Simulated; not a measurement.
Species: Md. Configuration: [Rn] 5f13 7s2.

Calculated with a radial shooting solver on a logarithmic mesh with Libxc functionals: scalar-relativistic Kohn-Sham, exchange-only LDA, spin-polarised, spherical densities, point nucleus; open shells are filled with parallel spins first (spin-orbit coupling, left out, can overturn this in heavy ions).

Energy parts (eV):
| part | energy |
|---|---|
| total | -969429.06 |
| kinetic | 1198707.34 |
| electron-nucleus | -2509551.42 |
| Hartree | 355932.31 |
| exchange | -14517.29 |

Orbitals (lengths in bohr, moments of r in powers of bohr; <r^-3> diverges for s and p1/2):
orbital  occ.  eigenvalue (eV)      <r>  <r^-3>      <r^2>   <1/r>
1s down     1        -146582.9  0.01177       -  0.0001978   148.0
1s up       1        -146582.9  0.01177       -  0.0001978   148.0
2s up       1        -28438.37  0.04941       -   0.002920   34.88
2s down     1        -28438.37  0.04941       -   0.002920   34.88
2p up       3        -22687.52  0.04752   71520   0.002776   27.26
2p down     3        -22687.51  0.04752   71520   0.002776   27.26
3s up       1        -7382.771   0.1279       -    0.01878   12.69
3s down     1        -7382.623   0.1279       -    0.01878   12.69
3p up       3        -5822.329   0.1347   18010    0.02107   10.60
3p down     3        -5822.173   0.1347   18010    0.02107   10.60
3d up       5        -4673.898   0.1231    1816    0.01771   9.711
3d down     5        -4673.770   0.1231    1816    0.01771   9.711
4s up       1        -1975.121   0.2745       -    0.08504   5.561
4s down     1        -1975.011   0.2745       -    0.08504   5.561
4p up       3        -1468.340   0.3005    4973     0.1025   4.737
4p down     3        -1468.237   0.3005    4973     0.1025   4.737
4d up       5        -1031.089   0.3104   465.2     0.1107   4.270
4d down     5        -1030.975   0.3104   465.2     0.1107   4.271
4f up       7        -591.3699   0.2996   107.6     0.1042   3.932
4f down     7        -591.2122   0.2996   107.6     0.1041   3.932
5s up       1        -454.3692   0.5549       -     0.3442   2.584
5s down     1        -453.8992   0.5547       -     0.3440   2.585
5p up       3        -290.9993   0.6320    1303     0.4484   2.180
5p down     3        -290.4203   0.6318    1305     0.4481   2.181
5d up       5        -140.4237   0.7295   102.4     0.6046   1.830
5d down     5        -139.7720   0.7293   102.5     0.6044   1.831
6s up       1         -61.2730    1.226       -      1.682   1.086
6s down     1         -60.7064    1.227       -      1.687   1.084
6p up       3         -24.4388    1.589   185.7      2.863  0.8147
6p down     3         -24.0440    1.595   183.9      2.885  0.8116
5f up       7          -4.5126    1.093   12.21      1.506   1.243
5f down     6          -3.9025    1.101   12.13      1.538   1.238
7s up       1          -3.4506    3.844       -      16.97  0.3255
7s down     1          -3.4067    3.868       -      17.19  0.3234
7p down     0          -0.3402    7.288   5.299      64.47  0.1745
7p up       0          -0.3398    7.252   5.380      63.88  0.1755

The highest occupied level is 7s down at -3.407 eV. For comparison, the ionisation energy in NIST's Atomic Spectra Database is 6.6 eV (semi-empirical). In exact Kohn-Sham theory the highest level is minus the ionisation energy, but local and semilocal functionals leave it too shallow, through self-interaction and a potential that decays too fast; potentials with the right tail come closer. The density falls to 0.001 e/bohr^3 at r = 4.99 bohr.

Time and hardware: the calculation behind this took 0.5 s (wall time) on one thread (processor not recorded).
